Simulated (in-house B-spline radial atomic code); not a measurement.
Whole-atom quantities along the 59-electron series, configuration 1s2 2s2 2p6 3s2 3p6 3d10 4s2 4p6 4d10 4f5/2(6) 4f7/2(7). Breit and QED terms are first order and not part of the total energy; the density at the nucleus is averaged over the nuclear charge. Computed with a B-spline radial code for spherical atoms: Dirac-Hartree-Fock, jj configuration that fills j = l - 1/2 first, finite nuclei.

```csv
ion,Z,E/Z² (Eh),Σ<r²> (bohr²),n(0)/Z³ (bohr⁻³),Lamb diamagnetic shielding (ppm),repulsion over attraction,Breit energy (eV),self-energy (eV),vacuum polarisation (eV)
Hg21+,80,-3.043,7.442,4.1038,10641,0.12554,600.07,516.11,-101.51
Tl22+,81,-3.0605,7.095,4.2819,10843.9,0.12412,626.78,542.31,-108.25
Pb23+,82,-3.078,6.7734,4.465,11049.2,0.1227,654.37,569.67,-115.4
Bi24+,83,-3.0955,6.4746,4.6602,11257.1,0.1213,682.89,598.24,-123.01
Po25+,84,-3.1129,6.1961,4.8577,11467.7,0.1199,712.33,628.06,-131.07
At26+,85,-3.1304,5.936,5.0938,11681.3,0.11851,742.74,659.19,-139.7
Rn27+,86,?,?,?,?,?,?,?,?
Fr28+,87,?,?,?,?,?,?,?,?
Ra29+,88,-3.1826,5.2501,5.7642,12339.5,0.11439,839.95,760.98,-168.73
Ac30+,89,-3.2,5.0485,6.0733,12566,0.11302,874.5,798,-179.8
Th31+,90,-3.2174,4.8584,6.305,12795.1,0.11168,910.08,836.64,-191.34
Pa32+,91,-3.235,4.679,6.6734,13029.1,0.11033,946.87,877.06,-203.94
U33+,92,-3.2524,4.5095,6.9041,13265.4,0.10901,984.72,919.27,-216.92
Np34+,93,-3.2701,4.3491,7.3387,13507.6,0.10767,1023.91,963.5,-231.29
Pu35+,94,-3.2877,4.1972,7.6008,13752.1,0.10637,1064.19,1009.73,-245.99
Am36+,95,-3.3054,4.053,7.9891,14002.2,0.10506,1105.82,1058.12,-262
Cm37+,96,-3.3233,3.9161,8.492,14257.9,0.10375,1148.84,1108.75,-279.38
Bk38+,97,-3.3413,3.7859,8.9486,14517.8,0.10245,1193.16,1161.64,-297.66
Cf39+,98,?,?,?,?,?,?,?,?
Es40+,99,-3.3775,3.5441,9.9164,15053,0.099877,1286.04,1274.63,-337.87
```

(1) Fill in the row of Rn27+.

(2) Fill in the row of Fr28+.

(3) Fill in the row of Cf39+.

(4) With what power of Z does the column «self-energy (eV)» change over this range?

## Answers

(1) E/Z² (Eh): -3.1477; Σ<r²> (bohr²): 5.6927; n(0)/Z³ (bohr⁻³): 5.2645; Lamb diamagnetic shielding (ppm): 11897.3; repulsion over attraction: 0.11713; Breit energy (eV): 774.1; self-energy (eV): 691.65; vacuum polarisation (eV): -148.7.

(2) E/Z² (Eh): -3.1651; Σ<r²> (bohr²): 5.4645; n(0)/Z³ (bohr⁻³): 5.5126; Lamb diamagnetic shielding (ppm): 12116.8; repulsion over attraction: 0.11575; Breit energy (eV): 806.51; self-energy (eV): 725.56; vacuum polarisation (eV): -158.42.

(3) E/Z² (Eh): -3.3593; Σ<r²> (bohr²): 3.6621; n(0)/Z³ (bohr⁻³): 9.4061; Lamb diamagnetic shielding (ppm): 14782.6; repulsion over attraction: 0.10116; Breit energy (eV): 1238.87; self-energy (eV): 1216.89; vacuum polarisation (eV): -317.07.

(4) A fit of the logarithm of its size against log Z from Z = 80 to 99 has slope 4.24. One-loop self-energy scales as Z⁴F(Zα), where F varies slowly.

Cost: 20 timed runs behind this took 0.57 to 3 s of wall time each (median 0.92 s), on one thread (processor not recorded).
